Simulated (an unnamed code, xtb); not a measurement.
Isomers of C3H2BF in order of energy

4 gas-phase structures of C3H2BF, found in a search over its isomers (lower ones may exist). Each was relaxed with GFN2-xTB:

A. `FB=C1C=C1`, a singlet
B. `C=C=C=BF`, a singlet
C. a singlet given by its coordinates
D. `C#CC=BF`, a singlet

C (Å):

```yaml
atoms:
  - { symbol: C, position_ang: [-0.0578, 2.2931, -3.2315] }
  - { symbol: C, position_ang: [-0.4500, 1.4942, -2.3762] }
  - { symbol: C, position_ang: [-0.8077, 0.5313, -1.5676] }
  - { symbol: B, position_ang: [-0.9974, -0.3318, -0.4488] }
  - { symbol: F, position_ang: [-1.7808, -1.3949, -0.2891] }
  - { symbol: H, position_ang: [0.0761, 3.1190, -3.8665] }
  - { symbol: H, position_ang: [-0.3033, 0.0143, 0.4505] }
```

Close contacts (Å): C1–C2 1.23, C2–C3 1.31, C3–B4 1.43, B4–F5 1.33, C1–H6 1.05, B4–H7 1.19.

Question: Make a reasoned guess at their ranking by r2SCAN-D4/def2-SVP single-point energy.

Answer: Calculated order at r2SCAN-D4/def2-SVP: B (0.0), D (49.9), C (148.1), A (167.1) kJ/mol.

Energies above the lowest of each column, in kJ/mol; the last columns are at PBE0-D3(BJ)/def2-SVP geometries and were run for some of them only (a dash: not run or not comparable):

| structure | GFN2-xTB | HF/STO-3G | r2SCAN-D4/def2-SVP | PBE0-D3(BJ)/def2-SVP | CCSD(T)/def2-SVP |
| --- | --- | --- | --- | --- | --- |
| B | 0.0 | 27.4 | 0.0 | 0.0 | 0.0 |
| D | 26.4 | 0.0 | 49.9 | 35.7 | 16.4 |
| C | 119.1 | 114.0 | 148.1 | – | – |
| A | 123.0 | 175.4 | 167.1 | – | – |

CCSD(T)/def2-SVP puts B lowest of those it was run on; HF/STO-3G picks D. Frequencies (PBE0-D3(BJ)/def2-SVP) were run for B, D alone.

Over these structures GFN2-xTB departs from r2SCAN-D4/def2-SVP by 12.4 kJ/mol on average once a common shift is removed. The r2SCAN-D4/def2-SVP energy: about 5.1 s on a shared host (unnamed code).
